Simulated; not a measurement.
Problem. Bk3+, 94 electrons, occupied as [Rn] 5f(5/2: 6, 7/2: 2). Method: Dirac Kohn-Sham, PBE, spin-unpolarised, spherical densities, finite nucleus; Fermi nuclear charge, rms radius 5.82 fm (estimated from 0.836 A^(1/3) + 0.57 fm); computed with a radial shooting solver on a logarithmic mesh with Libxc functionals. Some entries of the table are withheld. Estimate them.

orbital,occ.,eigenvalue (eV),<1/r> (bohr^-1)
1s1/2,2,-131727.2,135.0
2s1/2,2,-25132.57,34.58
2p1/2,2,-24312.93,34.60
2p3/2,4,-19316.89,24.24
3s1/2,2,-6471.530,12.50
3p1/2,2,(1),12.43
3p3/2,4,(2),9.677
3d3/2,4,-4317.839,(3)
3d5/2,6,-4088.496,(4)
4s1/2,2,-1719.276,5.367
4p1/2,2,-1543.016,5.262
4p3/2,4,-1230.673,4.319
4d3/2,4,-950.4121,4.144
4d5/2,6,-894.0672,3.960
4f5/2,6,-524.9593,3.713
4f7/2,8,-509.6296,3.644
5s1/2,2,-411.5605,2.420
5p1/2,2,-340.1157,2.309
5p3/2,4,-261.5623,1.952
5d3/2,4,(5),1.733
5d5/2,6,(6),1.661
6s1/2,2,-81.6079,1.019
6p1/2,2,-60.2483,(7)
6p3/2,4,-47.2924,(8)
5f5/2,6,-32.1404,1.153
5f7/2,2,-30.5732,1.122

Solution. 
(1) 3p1/2 eigenvalue (eV): -6090.080
(2) 3p3/2 eigenvalue (eV): -4923.019
(3) 3d3/2 <1/r> (bohr^-1): 9.581
(4) 3d5/2 <1/r> (bohr^-1): 9.059
(5) 5d3/2 eigenvalue (eV): -156.5333
(6) 5d5/2 eigenvalue (eV): -144.8141
(7) 6p1/2 <1/r> (bohr^-1): 0.9090
(8) 6p3/2 <1/r> (bohr^-1): 0.7613

The run behind this took 0.19 s on one thread (processor not recorded).
